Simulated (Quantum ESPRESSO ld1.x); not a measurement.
All-electron atom: Os4+ in [Xe] 4f14 5d4.

All-electron calculation, Dirac Kohn-Sham, PW91, spin-unpolarised, spherical densities, point nucleus; open shells fill j = l - 1/2 first. Program: ld1.x of Quantum ESPRESSO 7.5.

Energy parts (hartree):
part                     energy
total                 -17280.04
kinetic                19622.35
electron-nucleus      -43184.19
Hartree                 6623.01
exchange-correlation    -341.21

Orbitals (lengths in bohr, moments of r in powers of bohr):
orbital  occ.  eigenvalue (hartree)       <r^4>
1s1/2       2              -2712.90   5.119e-07
2s1/2       2              -473.515  0.00007578
2p1/2       2              -453.380  0.00004542
2p3/2       4              -397.086  0.00006778
3s1/2       2              -111.467    0.002782
3p1/2       2              -102.472    0.002444
3p3/2       4              -90.1954    0.003285
3d3/2       4              -75.1486    0.002209
3d5/2       6              -72.4898    0.002417
4s1/2       2              -24.8393     0.06429
4p1/2       2              -21.0665     0.06963
4p3/2       4              -18.1819     0.09338
4d3/2       4              -11.9971      0.1166
4d5/2       6              -11.4629      0.1277
4f5/2       6              -3.63422      0.3036
4f7/2       8              -3.53086      0.3231
5s1/2       2              -5.01194       1.830
5p1/2       2              -3.83830       2.644
5p3/2       4              -3.37462       3.652
5d3/2       4              -1.79032       11.39
5d5/2       0              -1.73896       12.55

The highest occupied level is 5d3/2 at -48.717 eV. The density falls to 0.001 e/bohr^3 at r = 3.17 bohr.

Time and hardware: the calculation behind this took 0.81 s of wall time on one thread (processor not recorded).
